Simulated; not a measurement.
Results of a calculation; reference values are marked as such.
The neptunium ion Np91+, 2 electrons, occupied as [He] (the NIST ground configuration). Code: a radial shooting solver on a logarithmic mesh with Libxc functionals. Model: Dirac Kohn-Sham, relativistic LDA (MacDonald-Vosko exchange, VWN5 correlation), spin-unpolarised, spherical densities, finite nucleus; Fermi nuclear charge, rms radius 5.7436 fm.

Radial electron density D(r) = 4 pi r^2 rho(r):

```
   r/bohr * D(r) (the largest magnitude, 114, reaches the edge; | marks zero)
0.0005785 |   *
0.0006734 |    *
0.0007777 |      *
0.0008982 |       *
 0.001046 |         *
 0.001208 |           *
 0.001395 |             *
 0.001624 |                *
 0.001875 |                   *
 0.002165 |                      *
 0.002521 |                           *
 0.002911 |                               *
 0.003362 |                                   *
 0.003914 |                                        *
 0.004521 |                                            *
 0.005221 |                                                *
 0.006078 |                                                   *
 0.007019 |                                                     *
 0.008106 |                                                      *
 0.009437 |                                                     *
   0.0109 |                                                  *
  0.01269 |                                             *
  0.01465 |                                      *
  0.01692 |                               *
   0.0197 |                       *
  0.02275 |                *
  0.02628 |          *
  0.03059 |     *
  0.03533 |  *
   0.0408 |*
   0.0475 |*
  0.05485 *
```

D(r) has 1 maximum, at r = 0.00798 bohr.

The calculation behind this took 0.01 s on one thread (processor not recorded).
